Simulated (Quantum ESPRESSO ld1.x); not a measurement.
All-electron atom: Rn3+ in [Hg] 6p3. All-electron calculation, Dirac Kohn-Sham, LDA (Slater exchange, VWN5 correlation), spin-unpolarised, spherical densities, point nucleus; open shells are shared between the two j in proportion to 2j + 1. Program: ld1.x of Quantum ESPRESSO 7.5.

Normalised radial functions P(r) = r R(r) (large component), r in bohr:

r           5p1/2    5d3/2    7s1/2
0.002049   0.0341   0.0002   0.0368
0.002822   0.0480   0.0004   0.0433
0.003855   0.0676   0.0009   0.0489
0.005267   0.0959   0.0019   0.0524
0.007195   0.1356   0.0040   0.0514
0.009909   0.1905   0.0086   0.0426
0.01354    0.2565   0.0181   0.0233
0.01849    0.3249   0.0370  -0.0074
0.02547    0.3701   0.0742  -0.0460
0.03479    0.3419   0.1374  -0.0757
0.04753    0.1868   0.2326  -0.0735
0.06546   -0.1161   0.3467  -0.0187
0.08943   -0.4319   0.4125   0.0683
0.1222    -0.4940   0.3258   0.1131
0.1669    -0.0848   0.0121   0.0369
0.2298     0.5691  -0.4222  -0.1172
0.314      0.6949  -0.5906  -0.1403
0.429     -0.0602  -0.2142   0.0542
0.5908    -1.0573   0.5425   0.2313
0.8071    -1.3030   1.0675   0.0871
1.103     -0.8225   1.0316  -0.2517
1.518     -0.2812   0.6166  -0.3472
2.074     -0.0518   0.2379   0.0076
2.834     -0.0043   0.0543   0.4915
3.872     -0.0001   0.0062   0.6173
5.332     0.0000   0.0003   0.3468
7.284     0.0000   0.0000   0.0928
9.951      0.0000   0.0000   0.0102

5p1/2: eigenvalue -183.37 eV, 3 radial nodes at r = 0.0587, 0.174, 0.421 bohr, <r> = 0.810 bohr, 90 % of the charge inside 1.16 bohr. 5d3/2: eigenvalue -79.982 eV, 2 radial nodes at r = 0.168, 0.473 bohr, <r> = 1.05 bohr, 90 % of the charge inside 1.55 bohr. 7s1/2 (empty): eigenvalue -18.353 eV, 6 radial nodes at r = 0.0173, 0.0703, 0.180, 0.400, 0.877, 2.06 bohr, <r> = 3.77 bohr, 90 % of the charge inside 5.28 bohr.

Cost: the calculation behind this took 0.96 s of wall time on one thread of Intel Xeon at 2.6 GHz. The host was shared with other jobs.
